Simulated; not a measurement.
Isolated molecules relaxed with PBE0-D4/def2-TZVP; ΔE leaves out vibrations. CBS: MP2 limit from def2 TZ/QZ plus the TZ coupled-cluster correction, frozen cores. This one scheme is used for every species. Functionals use def2-TZVPP. For Se outer-core shells are correlated without core-valence functions, which leaves a few kJ/mol of doubt a bond. Scalar relativity is left out up to krypton. One conformer a species, not always the lowest.

Consider the substitution at a C–Si bond: `N=C[SiH2][SeH]` + `C=N` → `C=NC=N` + `[SiH3][SeH]`.

```
         level  ΔE (kcal/mol)
        PBE-D4           -1.6
       ωB97X-V           -0.9
MP2/def2-QZVPP            0.0
CCSD/CBS(def2)            0.7
```

(1) What does CCSD(T)/CBS give? (Estimate.)

Largest T1 diagnostic among the species: 0.014.

## Answers

(1) Computed: +0.5 kcal/mol. The listed levels differ from it by -2.1, -1.4, -0.5, 0.2 kcal/mol.

In def2-TZVPP, CCSD(T) changes the Hartree–Fock value by +1.8 kcal/mol (the triples alone add −0.2 kcal/mol) and MP2 changes it by +1.7 kcal/mol. The D4 term adds +0.8 kcal/mol with B3LYP and +0.5 kcal/mol with PBE0; it sums over pairs of atoms, weighted by their polarisabilities, and B3LYP, whose exchange is more repulsive, gets the larger term.

B3LYP here is the variant with VWN-RPA as its local correlation; programs differ in this.

CCSD(T)/CBS has its own doubt, a few kJ/mol and more with outer-core shells, so smaller differences from it don't rank the levels.

Wall-clock times of runs on species here (5 to 9 atoms): PBE-D4/def2-TZVPP single point (4 runs), 1.1 to 2.6 s each on 2 to 4 threads; wB97X-V/def2-TZVPP single point (4 runs), 3 to 7.5 s each on 2 to 4 threads; CCSD(T)/def2-TZVPP single point (4 runs), 2.5 s to 1.7 min each on 2 to 4 threads; PBE0-D4/def2-TZVP vibrational analysis (3 runs), 11 to 77 s each on 2 threads. The processor was Arm Neoverse V1 (where recorded). Some hosts were shared, and the program was a development build.
